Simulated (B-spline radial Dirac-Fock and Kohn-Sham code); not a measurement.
Calculated with a radial finite-basis atomic code, using Dirac-Fock ΔSCF + Breit + QED. Correlation energy is missing from these numbers.

Q: Identify the element and charge state from the binding energies below (tabulated ground configuration; the least bound level is included).

```
level  binding energy (eV)
    K              80766.6
   L1              14408.3
   M1               3480.6
   M2               3201.5
   N7                128.5
   O3                103.1
 O4,5                46.11
```

A: Au³⁺: Z = 79 with 76 electrons, [Xe] 4f14 5d8. The hydrogen-like estimate √(E/Ry) = 77.0 for the K level lies 2.0 below Z (screening lowers it, relativity raises it); the outermost level, at 46.11 eV, points to the charge.

Q: Identify the element and charge state from the binding energies below (tabulated ground configuration; the least bound level is included).

```tsv
level	binding energy (eV)
1s	9283.7
2p1/2	1262.0
2p3/2	1241.8
3s	386.6
3p1/2	334.9
3p3/2	331.5
3d	264.0
```

A: Cu¹⁰⁺: Z = 29 with 19 electrons, [Ar] 3d1. The hydrogen-like estimate √(E/Ry) = 26.1 for the K level lies 2.9 below Z; the outermost level, at 264.0 eV, points to the charge.

Q: Identify the element and charge state from the binding energies below (tabulated ground configuration; the least bound level is included).

| level | binding energy (eV) |
| --- | --- |
| K | 117109.4 |
| L1 | 25498.1 |
| L2 | 24728.0 |
| M1 | 9407.6 |
| M2 | 9075.8 |
| M3 | 8179.9 |
| M4,5 | 7594.6 |

A: Pa⁶⁵⁺: Z = 91 with 26 electrons, [Ar] 3d8. The hydrogen-like estimate √(E/Ry) = 92.8 for the K level lies 1.8 above Z (screening lowers it, relativity raises it); the outermost level, at 7594.6 eV, points to the charge.

Q: Identify the element and charge state from the binding energies below (tabulated ground configuration; the least bound level is included).

```
level  binding energy (eV)
    K              46190.3
   L3               7453.6
   M3               2299.8
   M4               2000.3
   M5               1975.4
   N1               1141.9
 N2,3               1050.3
```

A: Pm²⁸⁺: Z = 61 with 33 electrons, [Ar] 3d10 4s2 4p3. The hydrogen-like estimate √(E/Ry) = 58.3 for the K level lies 2.7 below Z (screening lowers it, relativity raises it); the outermost level, at 1050.3 eV, points to the charge.

Q: An atom or ion in its tabulated ground configuration has these computed binding energies (the last is its least bound level). Which is it?

```csv
level,binding energy (eV)
2p1/2,22967.0
3d5/2,4465.7
4p1/2,2056.5
4f5/2,1099.3
5s,964.0
5p1/2,884.9
5p3/2,807.9
```

A: Pu²⁶⁺: Z = 94 with 68 electrons, [Xe] 4f14.
